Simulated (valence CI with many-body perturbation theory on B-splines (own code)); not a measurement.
Results of a calculation; reference values are marked as such.
**Hyperfine factors and g values of Md⁸⁶⁺**

Level of theory: valence CI with perturbative core correlation (CI+MBPT): five valence electrons over a frozen Dirac-Fock core [Ne], a basis of 9 s, 9 p, 8 d, 6 f, 3 g, 1 h functions for each j, with the one-electron correlation potential Σ1, the two-electron term Σ2, the three-electron term Σ3, Breit, model QED; selected CI, second order for the rest (own B-spline code, finite nucleus).

No measured spectrum was set against this ion. As an estimate, large intervals hold to a few tenths of a per cent, small ones and those within an open d or f shell to about a per cent. Among the levels kept, up to 620 cm⁻¹ of a level comes from second order outside the variational space, and about a tenth of that is noise between levels of different J, which matters for small intervals.

A/g_I is the dipole constant over the nuclear g factor μ/I (μ in nuclear magnetons, uniformly magnetised nucleus), B/Q the quadrupole constant per barn. Both hold the static response of the core; the bare values leave it out. Large factors of s and p1/2 electrons are usually good to 5 to 10 %; those of open d and f shells near neutrality can be off by tens of per cent, and small factors of p3/2, d and f electrons come from cancelling terms and can be off by a factor of two or in sign, in half-filled shells by more. B is blank for J = 1/2, where it vanishes, and for nearly pure S terms. Energies count from the lowest level.

Levels are named by their leading jj configuration (3d3/2^4 stands for four electrons in 3d with j = 3/2), which in mixed levels can hold well under half, so a name can repeat and another be missing. Letters in brackets count levels of one name in rising energy.

```
                             Level  E (× 10³ cm⁻¹)      g  A/g_I (MHz)  A/g_I bare  B/Q (MHz/b)  B/Q bare
        (3s^2 3p1/2^2 3p3/2) J=3/2            0.00  1.313       638000      633000      1390000   1380000
        (3s^2 3p1/2^2 3d3/2) J=3/2          2780.6  0.769       346000      360000       256000    262000
        (3s^2 3p1/2^2 3d5/2) J=5/2          5694.4  1.177       129000      137000       231000    233000
        (3s^2 3p1/2 3p3/2^2) J=3/2           13408  1.443     -1660000    -1630000        43300     42900
        (3s^2 3p1/2 3p3/2^2) J=5/2           13532  1.171      2950000     2910000        -2190     -2150
        (3s^2 3p1/2 3p3/2^2) J=1/2           13725  0.625     1.22e+07    1.20e+07                       
        (3s 3p1/2^2 3p3/2^2) J=5/2           15793  1.420      6480000     6380000       141000    139000
(3s^2 3p1/2 3p3/2 3d3/2) J=3/2 [a]           16038  1.081     -3040000    -2980000      -191000   -188000
        (3s 3p1/2^2 3p3/2^2) J=1/2           16133  1.358     2.29e+07    2.26e+07                       
(3s^2 3p1/2 3p3/2 3d3/2) J=5/2 [a]           16135  0.956      2200000     2180000       -90300    -85600
(3s^2 3p1/2 3p3/2 3d3/2) J=1/2 [a]           16200  0.781      7460000     7360000                       
(3s^2 3p1/2 3p3/2 3d3/2) J=3/2 [b]           16221  0.937      1910000     1900000      -649000   -644000
    (3s^2 3p1/2 3p3/2 3d3/2) J=7/2           16268  0.989      2160000     2140000      1640000   1630000
(3s^2 3p1/2 3p3/2 3d3/2) J=5/2 [b]           16672  1.126      -206000     -192000      1470000   1460000
(3s^2 3p1/2 3p3/2 3d3/2) J=1/2 [b]           16853  1.663     1.00e+07     9860000                       
(3s^2 3p1/2 3p3/2 3d3/2) J=3/2 [c]           16910  1.186     -1940000    -1890000        60400     57400
(3s 3p1/2^2 3p3/2 3d3/2) J=5/2 [a]           18534  1.217      5350000     5270000       427000    421000
(3s 3p1/2^2 3p3/2 3d3/2) J=3/2 [a]           18554  1.185      1580000     1560000        69500     64800
(3s 3p1/2^2 3p3/2 3d3/2) J=1/2 [a]           18594  2.227     1.60e+07    1.57e+07                       
    (3s 3p1/2^2 3p3/2 3d3/2) J=7/2           18673  1.190      4930000     4860000      1620000   1610000
(3s 3p1/2^2 3p3/2 3d3/2) J=3/2 [b]           18850  1.011      3400000     3360000      -661000   -654000
        (3s^2 3p1/2 3d3/2^2) J=5/2           18877  0.796       233000      247000       476000    475000
(3s^2 3p1/2 3p3/2 3d5/2) J=7/2 [a]           18882  1.290      -988000     -966000      1510000   1500000
(3s 3p1/2^2 3p3/2 3d3/2) J=1/2 [b]           19010  0.536      6160000     6080000                       
    (3s^2 3p1/2 3p3/2 3d5/2) J=9/2           19023  1.160      1640000     1620000      1620000   1610000
(3s^2 3p1/2 3p3/2 3d5/2) J=3/2 [a]           19051  1.301     -2200000    -2160000      -555000   -548000
(3s^2 3p1/2 3p3/2 3d5/2) J=5/2 [a]           19092  1.087      2320000     2300000     -1000000   -993000
(3s 3p1/2^2 3p3/2 3d3/2) J=5/2 [b]           19202  0.860      -152000     -134000       589000    588000
(3s^2 3p1/2 3p3/2 3d5/2) J=5/2 [b]           19274  1.283     -1080000    -1060000       -55900    -53300
(3s^2 3p1/2 3p3/2 3d5/2) J=7/2 [b]           19323  1.123      1970000     1950000      -133000   -129000
(3s^2 3p1/2 3p3/2 3d5/2) J=3/2 [b]           19432  0.926      3840000     3800000       134000    134000
    (3s^2 3p1/2 3p3/2 3d5/2) J=1/2           19461  1.215     -4080000    -4000000                       
        (3s^2 3p1/2 3d3/2^2) J=1/2           19677  0.624     1.17e+07    1.15e+07                       
        (3s^2 3p1/2 3d3/2^2) J=3/2           19748  0.805     -1920000    -1870000      -133000   -131000
    (3s 3p1/2^2 3p3/2 3d5/2) J=9/2           21261  1.312      3810000     3760000      1610000   1600000
        (3s 3p1/2^2 3d3/2^2) J=3/2           21407  0.498     -5920000    -5810000         3980      4290
    (3s 3p1/2^2 3p3/2 3d5/2) J=5/2           21481  1.342      5920000     5830000      -779000   -771000
        (3s 3p1/2^2 3d3/2^2) J=5/2           21534  1.022      6590000     6490000         73.8     -57.2
(3s 3p1/2^2 3p3/2 3d5/2) J=7/2 [a]           21561  1.258      2470000     2440000       651000    648000
(3s 3p1/2^2 3p3/2 3d5/2) J=3/2 [a]           21615  1.100     -4000000    -3910000      -771000   -764000
```

The calculation behind this took 2.9 min on one thread of Arm Neoverse V1. The host was shared, so the time is rough.
